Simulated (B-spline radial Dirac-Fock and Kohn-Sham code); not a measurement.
## Core and valence levels of Hs¹²⁺

System: hassium as Hs¹²⁺ in the configuration [Rn] 5f10 (tabulated as the ground configuration, which this calculation does not bear out); nuclear rms radius 5.9666 fm (A = 269).

These are calculated numbers from a radial finite-basis atomic code; the model is Dirac-Fock (average of configuration) total-energy differences with a finite nucleus, the Breit interaction including its frequency dependence, and self-energy and vacuum-polarisation corrections. Correlation energy is missing from these numbers. Energies are counted from the vacuum level.

All terms are in eV, carry their sign (relaxation lowers the binding energy) and add up to the binding energy; ⟨r⟩ is the mean radius of the orbital in the initial state.

```
subshell  −ε (Koopmans)  relaxation    Breit  self-energy  vacuum polarisation  binding energy  ⟨r⟩ (bohr)
      1s       174703.3     -119.18  -858.10      -684.11               223.41        173265.3       0.011
      2s        35273.6      -68.66  -117.35      -126.95                41.46         35002.1       0.043
   2p1/2        34230.8      -76.23  -195.55       -24.17                 8.98         33943.8       0.034
   2p3/2        25393.2      -65.49   -87.96       -11.50                -1.11         25227.2       0.047
      3s         9617.2      -37.92   -25.03       -29.52                 9.97          9534.7       0.114
   3p1/2         9128.9      -40.11   -41.67        -6.43                 2.41          9043.1       0.106
   3p3/2         6994.0      -34.32   -17.58        -3.31                -0.36          6938.5       0.128
   3d3/2         6246.9      -38.74   -17.01         1.56                -0.41          6192.3       0.110
   3d5/2         5867.8      -37.03   -11.35         0.68                -0.37          5819.8       0.116
      4s         2898.3      -17.12    -6.41        -8.31                 2.83          2869.3       0.245
   4p1/2         2664.1      -17.54   -10.75        -1.65                 0.67          2634.8       0.241
   4p3/2         2058.5      -14.58    -3.83        -0.81                -0.13          2039.1       0.281
   4d3/2         1695.1      -15.24    -3.30         0.51                -0.14          1676.9       0.273
   4d5/2         1593.0      -14.46    -1.84         0.28                -0.13          1576.9       0.284
   4f5/2         1116.0      -16.10    -0.57         0.52                -0.11          1099.7       0.265
   4f7/2         1086.8      -15.65     0.09         0.41                -0.10          1071.6       0.270
      5s          902.0       -6.02    -1.68        -2.35                 0.81           892.7       0.489
   5p1/2          797.6       -5.84    -2.77        -0.40                 0.18           788.7       0.499
   5p3/2          628.8       -4.37    -0.82        -0.17                -0.05           623.4       0.577
   5d3/2          473.1       -3.94    -0.58         0.17                -0.05           468.7       0.614
   5d5/2          447.7       -3.60    -0.23         0.11                -0.04           443.9       0.638
      5f          263.1       -2.64     0.16         0.12                -0.03           260.8       0.744
      6s          316.4       -0.96    -0.44        -0.64                 0.22           314.6       0.972
   6p1/2          274.3       -0.91    -0.68        -0.10                 0.05           272.6       1.021
   6p3/2          230.8       -0.55    -0.19        -0.03                -0.02           230.0       1.177
```

For the deepest level, K (1s), the Breit terms make up -0.495 % of the binding energy, QED -0.266 % and orbital relaxation -0.069 %.

Spin-orbit splittings: 2p 8716.7 eV, 3p 2104.7 eV, 3d 372.6 eV, 4p 595.7 eV, 4d 100.1 eV, 4f 28.18 eV, 5p 165.3 eV, 5d 24.80 eV.

Going to the tabulated ground configuration of the next ion removes an electron from O6,7 (5f), computed at 260.8 eV. NIST lists 258 ± 3 eV as the ionisation energy of this species (theoretical), -2.75 eV from the computed value, within the stated uncertainty.
